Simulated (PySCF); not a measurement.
**Removing the step error of a finite difference**

System: Cl2Te (SMILES Cl[Te]Cl), singlet, geometry from GFN2-xTB (core potentials on Te). Level: HF/def2-SVP, polarisability in PySCF. Sums are taken with unrounded values, so a last digit can differ.

Second differences of the energy in a field along z gave a polarisability along z of 48.526 bohr³ at step 0.005 and 48.548 bohr³ at step 0.02 (atomic units).

Problem. Extrapolate to zero step.

Solution. The leading error of a symmetric difference goes as h², so A(h) = A0 + c h². Then c = (48.548 - (48.526))/(0.02² - 0.005²) = 60.8 (atomic units) and A0 = 48.526 - c × 0.005² = 48.524 bohr³. The analytic value from the same program and level is 48.524 bohr³: the smaller step missed it by 0.002, the extrapolation by 0.000.
